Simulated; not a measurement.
Input:

```yaml
crystal:
  periodic: [false, false, false]
  atoms:
    - { symbol: C, position_ang: [-0.8507, 0.7797, 0.1254] }
    - { symbol: O, position_ang: [0.4468, 0.5594, 0.3755] }
    - { symbol: Sb, position_ang: [0.9979, -0.9302, -0.8931] }
    - { symbol: F, position_ang: [2.8831, -1.0593, 0.0147] }
    - { symbol: H, position_ang: [-1.2411, 1.6314, 0.7664] }
    - { symbol: H, position_ang: [-1.0348, 1.1767, -0.9383] }
    - { symbol: H, position_ang: [-1.492, -0.0733, 0.3197] }
    - { symbol: H, position_ang: [0.383, -2.1416, 0.1741] }
basis:
  gaussian: { orbitals: def2-SVP }
hamiltonian:
  xc: b3lyp
  dispersion: d4
relax:
  f_tol: 0.015
  max_steps: 40
```

Command:

```bash
$ dft run input.yaml --threads 1 --pin off --max-ram 2048MiB --backend cpu --events-out ev --progress --plain --runs-dir out
```

Hardware: 1 thread of Intel(R) Xeon(R) Platinum 8488C (Sapphire Rapids), on a shared host.

**Question.** Roughly how long does this run take, and how much memory?

**Answer.** 2.3 min, with a peak of 0.2 GiB, for 28 ionic steps.
